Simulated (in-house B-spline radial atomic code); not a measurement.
**Group 16, 1+ ions: the gap between the outer s and p levels**

Computed with an all-electron radial atomic-structure program (B-spline basis): non-relativistic Hartree-Fock (point nucleus) and Dirac-Hartree-Fock (finite nucleus), averages of the listed configurations; Dirac values are occupation-weighted means over j unless j is named.

For ions that NIST doesn't list, the configuration is carried over from the isoelectronic series.

```csv
ion,configuration,ε(s) NR,ε(s) Dirac,gap NR,gap Dirac,spin-orbit splitting
O+,[He] 2s2 2p3,-49.43,-49.49,15.57,15.64,0.0428
S+,[Ne] 3s2 3p3,-33.95,-34.09,11.97,12.12,0.101
Se+,[Ar] 3d10 4s2 4p3,-31.94,-32.62,11.9,12.57,0.448
Te+,[Kr] 4d10 5s2 5p3,-26.89,-28.31,9.335,10.7,0.952
Po+,[Xe] 4f14 5d10 6s2 6p3,-25.24,?,8.695,?,?
Lv+,[Rn] 5f14 6d10 7s2 7p3,-22.64,-34.62,7.377,18.06,8.45
```

Energies in eV; the gap is ε(p) - ε(s), and the splitting is ε(l + 1/2) - ε(l - 1/2) of that shell. These are orbital energies, not promotion energies or level intervals; in light atoms the splitting exceeds the observed fine structure.

(1) What are the Dirac values for Po+?

(2) What does the relativistic change of the gap mean for the chemistry?

## Answers

(1) ε(6s) = -29.74 eV, a gap of 12.89 eV and a 6p splitting of 2.98 eV.

(2) In Po+ relativity widens the s-p gap by 4.19 eV, as 6s falls by 4.5 eV. An s pair that is harder to promote or remove is part of the inert-pair effect of the heavy p-block elements.

Time and hardware: 12 timed runs behind this took 0.03 to 3.5 s of wall time each (median 0.54 s), on one thread (processor not recorded).
